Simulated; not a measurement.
Species: Sn2+. Configuration: [Kr] 4d10 5s2. Calculated with a radial shooting solver on a logarithmic mesh with Libxc functionals: Dirac Kohn-Sham, LDA (Slater exchange, Perdew-Wang correlation), spin-unpolarised, spherical densities, point nucleus.

Normalised radial functions P(r) = r R(r) (large component), r in bohr:

r           4p3/2
0.002058   0.0028
0.002377   0.0036
0.002745   0.0048
0.00317    0.0063
0.003661   0.0082
0.004228   0.0107
0.004883   0.0140
0.005639   0.0182
0.006512   0.0237
0.007521   0.0307
0.008686   0.0395
0.01003    0.0507
0.01158    0.0647
0.01338    0.0820
0.01545    0.1033
0.01784    0.1289
0.02061    0.1594
0.0238     0.1948
0.02749    0.2349
0.03174    0.2787
0.03666    0.3245
0.04234    0.3692
0.04889    0.4083
0.05647    0.4361
0.06521    0.4450
0.07531    0.4269
0.08698    0.3739
0.09965    0.2865
0.1151     0.1528
0.1329    -0.0184
0.1535    -0.2131
0.1773    -0.4076
0.2047    -0.5695
0.2364    -0.6628
0.2731    -0.6547
0.3153    -0.5258
0.3642    -0.2775
0.4206     0.0627
0.4857     0.4435
0.561      0.7992
0.6479     1.0663
0.7482     1.2010
0.8641     1.1920
0.9979     1.0621
1.152      0.8568
1.331      0.6274
1.537      0.4162
1.775      0.2489
2.05       0.1329
2.368      0.0626
2.734      0.0256
3.158      0.0089
3.647      0.0026
4.212      0.0006
4.864      0.0001
5.618      0.0000
6.488      0.0000
7.493      0.0000
8.653      0.0000

4p3/2: eigenvalue -104.73 eV, 2 radial nodes at r = 0.131, 0.410 bohr, <r> = 0.895 bohr, 90 % of the charge inside 1.32 bohr.

The calculation behind this needed 0.15 s (wall time) on one thread of Arm Neoverse V2. The host was shared with other jobs.
